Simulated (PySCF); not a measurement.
## Löwdin shares of the frontier orbitals

Species: Ag(CO)Br, CAgBrO (singlet state).
Structure used (PBE0-D3(BJ)/def2-SVP), in Å, numbered top down from 1:
```
atom  x, y, z in Å
Ag1    0.0246   -0.0340   -0.6907
C2    -0.0649    0.0872    1.3184
O3    -0.1058    0.1481    2.4426
Br4    0.1461   -0.2013   -3.0703
```

The calculation used TDDFT CAM-B3LYP/def2-SVPD, vertical, gas phase, core orbitals frozen in the response, def2 core potentials past Kr (PySCF 2.14.0, density-fitted response routines). Spin–orbit coupling is left out.

Kohn–Sham orbitals with the atoms that hold most of them (Löwdin shares over 4%, at most four atoms):

```csv
orbital,ε (eV),atoms
HOMO-3,-11.83,"Ag1 66%, Br4 16%, C2 13%, O3 4%"
HOMO-2,-9.43,"Br4 67%, Ag1 30%"
HOMO-1,-8.52,"Br4 91%, Ag1 8%"
HOMO,-8.52,"Br4 91%, Ag1 8%"
LUMO,-1.70,"C2 45%, O3 30%, Ag1 22%"
LUMO+1,-1.70,"C2 45%, O3 30%, Ag1 22%"
LUMO+2,0.36,"Ag1 69%, Br4 21%, C2 7%"
```

Within 0.005 eV of a neighbour in this list lie HOMO-1/HOMO and LUMO/LUMO+1 (point group found: C∞v).

Q: How does S1 compare with the orbital gap of 6.83 eV?

A: S1 is at 4.32 eV (f = 0.0000), 2.51 eV below the gap, made of HOMO-1/HOMO→LUMO/LUMO+1 (≥87%). Without the coupling terms of the response equations the lowest excitation would equal the gap.

For S1 the Löwdin share of silver is 8% in HOMO and 22% in LUMO.

Next come S2 at 4.36 eV (f 0.0000), HOMO-1/HOMO→LUMO/LUMO+1 (≥93%); S3 at 4.36 eV (f 0.0000), HOMO-1/HOMO→LUMO/LUMO+1 (≥93%); S4 at 4.80 eV (f 0.174), HOMO-1/HOMO→LUMO/LUMO+1 (≥83%); S5 at 4.83 eV (f 0.025), HOMO-2→LUMO/LUMO+1 (≥91%).

Orbitals of the list HOMO-3 to LUMO+2 that lie within 0.01 eV of each other are written together with a slash and their weights summed (≥ marks a lower bound); for degenerate orbitals outside that list single weights are arbitrary.

Time: 48 s. Hardware: one thread, x86-64 server, shared host.
